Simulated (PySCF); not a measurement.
An unknown is described by computed data only.

Formula: C9H7NS.

* 1H NMR: chemical shifts (computed TMS as zero) by class: 8.89 (1 H), 8.57 (1 H), 7.90 (1 H), 7.78 (1 H), 7.27 (1 H), 7.19 (1 H), 7.16 (1 H) ppm [GIAO PBE0/pcSseg-1]
* NMR, other nuclei: isotropic shieldings of nuclei other than C and H, by class: -73 (1 N), 293 (1 S) ppm [GIAO PBE0/pcSseg-1]
* Dipole: 1.19 D [PBE0/pcSseg-1]
* Rotational structure: rotational constants A, B, C: 2.838, 0.633, 0.517 GHz [GFN2-xTB]
* 13C NMR: chemical shifts (computed TMS as zero) by class: 157.4 (1 C), 155.4 (1 C), 153.6 (1 C), 142.5 (1 C), 134.8 (1 C), 133.8 (1 C), 133.0 (1 C), 125.7 (1 C), 123.5 (1 C) ppm [GIAO PBE0/pcSseg-1]

Gas-phase values; electronic properties from PySCF, density fitting. Levels stand in brackets. Isolated species at its GFN2-xTB geometry (one conformer only). Each NMR value is the plain mean over a class of atoms that symmetry, rotation or inversion makes alike.

Question: Propose a structure and show how it fits.

Answer: Numbering: `[cH:1]1[cH:2][cH:3][c:4](-[c:5]2[cH:6][cH:7][cH:8][s:9]2)[n:10][cH:11]1`. Its formula, C9H7NS, gives 7 degrees of unsaturation: 2 rings and 5 π bonds in the structure found (Kekulé form). 9 carbons fall into 9 classes; from least to most shielded: substituted aromatic carbon [C4] (157.4 ppm), aromatic CH next to a ring nitrogen [C11] (155.4 ppm), substituted aromatic carbon [C5] (153.6 ppm), aromatic CH carbon [C2] (142.5 ppm), aromatic CH next to a ring sulfur [C8] (134.8 ppm), aromatic CH carbon [C6] (133.8 ppm), aromatic CH carbon [C7] (133.0 ppm), aromatic CH carbon [C1] (125.7 ppm), aromatic CH carbon [C3] (123.5 ppm). Hydrogen classes from least to most shielded: 1 H on an aromatic CH next to a ring nitrogen, C11 (8.89 ppm), 1 H on an aromatic CH carbon, C6 (8.57 ppm), 1 H on an aromatic CH carbon, C2 (7.90 ppm), 1 H on an aromatic CH carbon, C3 (7.78 ppm), 1 H on an aromatic CH carbon, C7 (7.27 ppm), 1 H on an aromatic CH next to a ring sulfur, C8 (7.19 ppm), 1 H on an aromatic CH carbon, C1 (7.16 ppm). The other shieldings belong to: -73 ppm, pyridine-type nitrogen [N10]; 293 ppm, thiophene-type sulfur [S9]. The optimised geometry has point group Cs and is an asymmetric top. Structure: `c1ccc(-c2cccs2)nc1`. Computed isomers that give other values at the same levels: `Sc1ccc2cnccc2c1` (13C chemical shifts (computed TMS as zero) by class: 157.4 (1 C), 151.3 (1 C), 146.0 (1 C), 141.0 (1 C), 134.2 (1 C), 129.4 (1 C), 129.1 (1 C), 127.6 (1 C), 123.3 (1 C) ppm); `c1cc(-c2ccsc2)ccn1` (13C chemical shifts (computed TMS as zero) by class: 156.6 (2 C), 148.3 (1 C), 146.5 (1 C), 135.9 (1 C), 131.8 (1 C), 131.1 (1 C), 125.9 (2 C) ppm). The assignments are read from this structure; whether some other isomer fits the data as well wasn't checked.

Shape of the structure used: `[cH:1]1[cH:2][cH:3][c:4](-[c:5]2[cH:6][cH:7][cH:8][s:9]2)[n:10][cH:11]1`: C3–C4–C5–C6 180°.

Timing: 3 timed runs behind this (PBE0/pcSseg-1 NMR shielding; inputs of 18 atoms) took 37 to 68 s of wall time each, on one thread (processor not recorded).
